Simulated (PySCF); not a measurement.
In2(mu-F)2(Me)4 (C₄H₁₂F₂In₂), SMILES [F][In]([CH3])[CH3].[In]([CH3])([CH3])[F] (of the two monomers; the molecule is their bridged dimer), neutral, multiplicity 1.

The structure is a stationary point at PBE0-D3(BJ)/def2-SVP. The isomer is the one that the SMILES or the coordinates give; other isomers of the formula were not compared. The def2 effective core potentials stand for the cores of In; spin–orbit coupling is left out.

These are TDA-PBE/def2-SVP in PySCF values and carry that method's errors.

Vertical excitations. Isolated molecule, no solvent.

| state | energy (eV) | λ (nm) | f | main pairs |
|---|---|---|---|---|
| S1 | 5.55 | 223 | 0.000 | HOMO→LUMO+1 100 % |
| S2 | 5.69 | 218 | 0.047 | HOMO→LUMO 66 %, HOMO−1→LUMO+2 33 % |
| S3 | 5.73 | 216 | 0.000 | HOMO−1→LUMO 50 %, HOMO→LUMO+2 50 % |
| S4 | 5.75 | 215 | 0.000 | HOMO−1→LUMO+1 99 % |
| S5 | 6.34 | 196 | 0.000 | HOMO→LUMO+3 99 % |
| S6 | 6.54 | 190 | 0.000 | HOMO−1→LUMO+3 99 % |
| S7 | 6.58 | 188 | 0.000 | HOMO→LUMO+2 41 %, HOMO−1→LUMO 39 %, HOMO→LUMO+6 8 % |
| S8 | 6.60 | 188 | 0.047 | HOMO→LUMO+4 88 % |
| S9 | 6.66 | 186 | 0.000 | HOMO−2→LUMO+1 98 % |
| S10 | 6.72 | 184 | 0.097 | HOMO−2→LUMO 94 % |
| T1 | 5.15 | 241 | 0 | HOMO→LUMO 89 % |
| T2 | 5.27 | 235 | 0 | HOMO−1→LUMO 71 %, HOMO→LUMO+2 28 % |
| T3 | 5.44 | 228 | 0 | HOMO→LUMO+1 99 % |
| T4 | 5.62 | 221 | 0 | HOMO−1→LUMO+1 99 % |
Triplets are in the Tamm–Dancoff approximation.
